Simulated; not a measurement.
The program was given this input:
Input:
```yaml
crystal:
  periodic: [false, false, false]
  atoms:
    - {symbol: O, position_ang: [-1.14257544, -0.76938954, -0.03182750]}
    - {symbol: B, position_ang: [-0.00770897, -0.03931797, -0.00346985]}
    - {symbol: O, position_ang: [-0.11414081, 1.32224772, 0.13027114]}
    - {symbol: O, position_ang: [1.17041255, -0.70476858, -0.10979414]}
    - {symbol: H, position_ang: [-1.93446708, -0.23864193, 0.04760011]}
    - {symbol: H, position_ang: [0.69661442, 1.82756308, 0.14897985]}
    - {symbol: H, position_ang: [1.96682712, -0.17704808, -0.08842676]}
basis:
  gaussian:
    orbitals: STO-3G
magnetization: {spin_polarized: false}
correlation: {method: ccsd_t, electrons: outside_noble_gas}
accuracy: high
```

**Question.** Predict the total energy from CCSD(T)/STO-3G.

**Answer.** -247.9629 Eh

**Question.** What MP2 correlation energy does CCSD(T)/STO-3G give?

**Answer.** -0.1480 Eh

**Question.** Estimate the coupled-cluster correlation energy (without the perturbative part) that CCSD(T)/STO-3G returns for this input.

**Answer.** -0.1780 Eh

**Question.** Predict the number of basis functions from CCSD(T)/STO-3G.

**Answer.** 23
